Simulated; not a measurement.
All-electron atom: the uranium ion U2+ in [Rn] 5f3.5 7s0.5 (fractional occupations, a model configuration).

Calculated with a radial shooting solver on a logarithmic mesh with Libxc functionals: Dirac Kohn-Sham, PBE, spin-unpolarised, spherical densities, point nucleus; open shells are shared between the two j in proportion to 2j + 1.

Energy parts (eV):
| part | energy |
|---|---|
| total | -764156.34 |
| kinetic | 937887.75 |
| electron-nucleus | -1972957.84 |
| Hartree | 283932.74 |
| exchange-correlation | -13019.00 |

Orbitals (lengths in bohr, moments of r in powers of bohr; r(max) is where P^2 peaks):
orbital  occ.  eigenvalue (eV)      <r>   <1/r>    r(max)      <r^2>
1s1/2       2        -115847.1  0.01364   123.1  0.008110  0.0002613
2s1/2       2        -21643.73  0.05649   31.09   0.04851   0.003852
2p1/2       2        -20864.60  0.04576   30.97   0.03464   0.002656
2p3/2       4        -17034.72  0.05599   22.79   0.04357   0.003822
3s1/2       2        -5471.536   0.1471   11.30    0.1369    0.02492
3p1/2       2        -5118.774   0.1382   11.19    0.1268    0.02240
3p3/2       4        -4236.273   0.1566   9.030    0.1446    0.02853
3d3/2       4        -3680.280   0.1351   8.933    0.1112    0.02141
3d5/2       6        -3501.354   0.1405   8.498    0.1159    0.02304
4s1/2       2        -1402.564   0.3199   4.841    0.3049     0.1157
4p1/2       2        -1243.875   0.3183   4.725    0.3009     0.1155
4p3/2       4        -1013.830   0.3548   3.983    0.3354     0.1430
4d3/2       4        -761.8738   0.3517   3.802    0.3232     0.1425
4d5/2       6        -719.5950   0.3626   3.649    0.3331     0.1513
4f5/2       6        -388.5521   0.3521   3.382    0.2835     0.1453
4f7/2       8        -377.5403   0.3575   3.324    0.2878     0.1496
5s1/2       2        -320.2739   0.6678   2.144    0.6342     0.4986
5p1/2       2        -258.8276   0.6952   2.031    0.6529     0.5428
5p3/2       4        -204.5224   0.7745   1.755    0.7248     0.6734
5d3/2       4        -114.9109   0.8695   1.531    0.7843     0.8592
5d5/2       6        -106.8845   0.8979   1.474    0.8080     0.9163
6s1/2       2         -59.9686    1.480  0.8994     1.356      2.445
6p1/2       2         -42.3923    1.655  0.7945     1.483      3.075
6p3/2       4         -33.6140    1.886  0.6823     1.678      3.993
5f5/2     1.5         -15.8290    1.468  0.9161     1.060      2.671
5f7/2       2         -15.0133    1.513  0.8903     1.082      2.847
7s1/2     0.5         -14.9038    3.558  0.3556     3.231      14.08

The highest occupied level is 7s1/2 at -14.904 eV. Summed over all electrons, <r^2> = 62.51 bohr^2, which gives a Langevin (diamagnetic) susceptibility term of -49.5 x 10^-6 cm^3/mol. The density falls to 0.001 e/bohr^3 at r = 4.15 bohr.

Cost: the run behind this took 0.31 s on one thread (processor not recorded).
